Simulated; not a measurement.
InH2(OEt) (C₂H₇InO), relaxed as a singlet with RKS r2SCAN-D4/def2-SVP, starting from the GFN2-xTB geometry. Force threshold 0.02 eV/Å.

In the def2 sets In takes a core potential; there is no spin–orbit coupling.

Start:

```
atom    x (Å)    y (Å)    z (Å)
 In1  -0.1305  -0.8029  -1.9344
  H2   0.3336  -0.4991  -3.5311
  H3  -1.0114  -2.1522  -1.3567
  O4   0.5343   0.6946  -0.8744
  C5   0.4587   0.9757   0.4962
  C6  -0.2681  -0.1087   1.2854
  H7   1.4813   1.0886   0.8847
  H8  -0.0616   1.9352   0.6266
  H9  -0.3033   0.1449   2.3430
 H10  -1.2883  -0.2143   0.9027
 H11   0.2553  -1.0618   1.1581
```

```tsv
step	energy (eV)	largest force component (eV/Å)	SCF passes
1	-9404.5996	0.928	27
2	-9404.6715	0.336	29
3	-9404.6787	0.133	29
4 (rejected)	-9404.6771	0.149	30
5	-9404.6795	0.018	31
```

Force components are those of the run's own axes.

End:

```xyz
11

In   -0.1254   -0.8214   -2.0251
H     0.3588   -0.4775   -3.6304
H    -0.9933   -2.1033   -1.2828
O     0.5415    0.6964   -0.8913
C     0.4496    0.9534    0.4806
C    -0.2701   -0.1075    1.2974
H     1.4741    1.0861    0.8884
H    -0.0613    1.9284    0.6295
H    -0.2969    0.1654    2.3651
H    -1.3120   -0.2346    0.9561
H     0.2351   -1.0853    1.2124
```

By distances, no bond broke or formed. The bond that changes most is In1–O4, from 1.95 to 2.01 Å (atoms count from 1).

No frequencies were taken in this run, so the end may be a saddle point.

Run time 13 s (4 threads of Arm Neoverse V2 on a shared host).
